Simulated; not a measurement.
The numbers below are computed, except where a source is named.
All-electron atom: Hs II in [Rn] 5f14 6d7 (not the ground configuration). Code: a radial shooting solver on a logarithmic mesh with Libxc functionals. Model: scalar-relativistic Kohn-Sham, SCAN, spin-polarised, spherical densities, finite nucleus; open shells are filled with parallel spins first (spin-orbit coupling, left out, can overturn this in heavy ions); meta-GGA in the generalised Kohn-Sham scheme; Fermi nuclear charge, rms radius 5.97 fm (estimated from 0.836 A^(1/3) + 0.57 fm).

Unscreened Slater integrals over Kohn-Sham orbitals (hartree). They are taken over the spin-up orbitals.

integral      value
F0(6d,6d)   0.44945
F2(6d,6d)   0.23549
F4(6d,6d)   0.15572
F0(6d,5f)   0.57037
F2(6d,5f)   0.16001
F4(6d,5f)  0.078129
G1(6d,5f)  0.059265
G3(6d,5f)  0.050524
G5(6d,5f)  0.039939
F0(6d,6p)   0.52913
F2(6d,6p)   0.24951
G1(6d,6p)   0.27335
G3(6d,6p)   0.17101
F0(5f,5f)    1.1265
F2(5f,5f)   0.56972
F4(5f,5f)   0.37771
F6(5f,5f)   0.27979
F0(5f,6p)   0.80685
F2(5f,6p)   0.32809
G2(5f,6p)   0.17065
G4(5f,6p)   0.13279
F0(6p,6p)   0.68895
F2(6p,6p)   0.37816

Derived for the open shells (J is the average intra-shell exchange parameter used in DFT+U). 6d: Racah B = F2/49 - 5 F4/441 = 0.003040 hartree, C = 35 F4/441 = 0.01236 hartree, C/B = 4.06, F4/F2 = 0.661, J = (F2 + F4)/14 = 0.02794 hartree.

The calculation behind this needed 0.31 s of wall time on one thread (processor not recorded).
